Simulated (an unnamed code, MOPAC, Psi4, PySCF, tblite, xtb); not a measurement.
Dimer CHF3 ··· H6Si2 (SMILES FC(F)F and [SiH3][SiH3]) at R = 3.84 Å between the centres of mass, closest contact 2.89 Å (a higher rigid-body minimum at GFN2-xTB). Geometry in Å and degrees:

```
Si
H 1 1.4832
H 1 1.4832 2 108.64
H 1 1.4832 2 108.63 3 -118.01
Si 1 2.3443 2 110.29 4 -120.99
H 5 1.4832 1 110.30 2 -60.64
H 5 1.4832 6 108.64 1 121.00
H 5 1.4832 6 108.63 7 118.01
F 2 2.8857 1 105.51 3 -68.69
C 9 1.3401 2 115.96 1 59.83
F 10 1.3401 9 108.52 2 68.74
F 10 1.3402 11 108.49 9 117.71
H 10 1.0903 11 110.42 12 121.17
```

Levels of theory: GFN2-xTB (tblite); SAPT0/jun-cc-pVDZ, frozen core (Psi4); revPBE/def2-TZVP, counterpoise-corrected (Psi4); revPBE-D3(BJ)/def2-TZVP, counterpoise-corrected (Psi4); PBE/def2-TZVP, counterpoise-corrected (Psi4); PBE-D3(BJ)/def2-TZVP, counterpoise-corrected (Psi4); RHF/aug-cc-pVDZ, counterpoise-corrected (unnamed code); MP2/aug-cc-pVDZ = MP2 on RHF/aug-cc-pVDZ, frozen core, counterpoise-corrected in the unnamed code; CCSD/aug-cc-pVDZ = unnamed code with CCSD on RHF/aug-cc-pVDZ, frozen core, counterpoise-corrected; CCSD(T)/aug-cc-pVDZ = CCSD(T) on RHF/aug-cc-pVDZ, frozen core, counterpoise-corrected (unnamed code); RHF/aug-cc-pVTZ, counterpoise-corrected (unnamed code); MP2/aug-cc-pVTZ = MP2 on RHF/aug-cc-pVTZ, frozen core, counterpoise-corrected in the unnamed code; PM7, restricted, heats of formation (MOPAC); AM1, restricted, heats of formation (MOPAC); GFN1-xTB (xtb); RKS-B3LYP/6-31G* = PySCF with restricted B3LYP/6-31G*, spherical d, no counterpoise correction; RHF/3-21G = restricted Hartree-Fock/3-21G, no counterpoise correction (PySCF); RKS-LDA (SVWN5)/6-31G* = restricted LDA (SVWN5)/6-31G*, spherical d, no counterpoise correction run with PySCF; RHF/6-31G* = restricted Hartree-Fock/6-31G*, spherical d, no counterpoise correction run with PySCF.

Question: What interaction energy does each level give?

Answer: 
```
method                   E_int / kcal/mol
-----------------------  ----------------
RKS-LDA (SVWN5)/6-31G*              -4.43
RHF/3-21G                           -2.99
GFN1-xTB                            -2.78
RKS-B3LYP/6-31G*                    -1.99
GFN2-xTB                            -1.53
PM7                                 -1.00
PBE-D3(BJ)/def2-TZVP                -0.88
MP2/aug-cc-pVTZ                     -0.77
CCSD(T)/aug-cc-pVDZ                 -0.57
RHF/6-31G*                          -0.55
MP2/aug-cc-pVDZ                     -0.48
revPBE-D3(BJ)/def2-TZVP             -0.46
CCSD/aug-cc-pVDZ                    -0.28
SAPT0/jun-cc-pVDZ                   -0.04
PBE/def2-TZVP                        0.40
RHF/aug-cc-pVDZ                      1.42
RHF/aug-cc-pVTZ                      1.42
revPBE/def2-TZVP                     1.99
AM1                                  2.85
```
